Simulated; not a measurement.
All-electron atom: La2+ in [Kr] 4d10 5s1 5p6 5d1 6p1 (not the ground configuration). All-electron calculation, scalar-relativistic Kohn-Sham, SCAN, spin-polarised, spherical densities, finite nucleus; open shells are filled with parallel spins first (spin-orbit coupling, left out, can overturn this in heavy ions); meta-GGA in the generalised Kohn-Sham scheme; Fermi nuclear charge, rms radius 4.855 fm. Program: a radial shooting solver on a logarithmic mesh with Libxc functionals.

X-ray form factor f0, the Fourier transform of the density (f0(0) = 55):

| sin(theta)/lambda (1/angstrom) | f0 (electrons) |
|---|---|
| 0.05 | 53.925 |
| 0.1 | 51.335 |
| 0.15 | 48.229 |
| 0.2 | 45.074 |
| 0.25 | 42.027 |
| 0.3 | 39.207 |
| 0.4 | 34.426 |
| 0.5 | 30.556 |
| 0.6 | 27.249 |
| 0.8 | 22.011 |
| 1 | 18.530 |
| 1.25 | 15.709 |
| 1.5 | 13.464 |
| 2 | 9.521 |

The calculation behind this took 0.21 s of wall time on one thread (processor not recorded).
